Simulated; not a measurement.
**Match the barriers**

Saddle point of C₂H₉ClSi, singlet (C₂H₈Si (CC[SiH3]) + HCl → SiH₃Cl ([SiH3][Cl]) + C₂H₆ (CC); bonds formed: Si1–Cl8, C2–H7; bonds broken: Si1–C2, H7–Cl8), PBE0-D4/def2-TZVP structure:

```
13
angstrom
Si -0.6592 0.2063 1.2936
C 0.7845 0.1018 -0.2842
C 0.2062 -0.9134 -1.2519
H -0.2464 0.9594 2.4892
H -2.0565 0.1096 0.8420
H -0.2683 -1.2126 1.5825
H 0.0864 1.1144 -0.0250
Cl -0.8773 2.5685 0.2658
H 1.3397 0.8795 -0.8292
H 1.5044 -0.2993 0.4323
H -0.2748 -1.7434 -0.7304
H -0.5330 -0.4417 -1.9018
H 0.9945 -1.3290 -1.8830
```

Basis: def2-TZVPP, with def2-QZVPP for the basis limit; cores frozen in the correlated methods. Extrapolation: Hartree–Fock as exp(−7.88 √X), correlation as X^−2.97. Four methods, as single points on the PBE0-D4 structures, gave these electronic barriers from the start structure: 28.11, 37.00, 43.89, 54.17 kcal/mol.

Q: The methods were, in alphabetical order, BHLYP-D4, HF, PBE0-D4, SPW92. Which gave which? (Judge from chemistry; the calculation decides.)

A: Computed: SPW92 28.11; PBE0-D4 37.00; BHLYP-D4 43.89; HF 54.17 kcal/mol. For comparison, CCSD(T) at an estimated basis limit (MP2 extrapolated from triple and quadruple zeta, plus CCSD(T) − MP2 in triple zeta) gives 40.86 kcal/mol.

No T1 diagnostic of these runs exceeds 0.011.

Labels in which every atom is bracketed show which atoms are joined, not bond orders.

For scale, one of the runs: CCSD(T)/def2-TZVPP, 272 basis functions, launched by `dft run in.yaml --threads 8 --pin off --events-out ev --progress --plain --max-ram 19148MiB`. The run took 23 s on 8 CPU threads of an Intel Xeon 6975P-C (shared host), with 7.6 GiB of host memory at its peak.
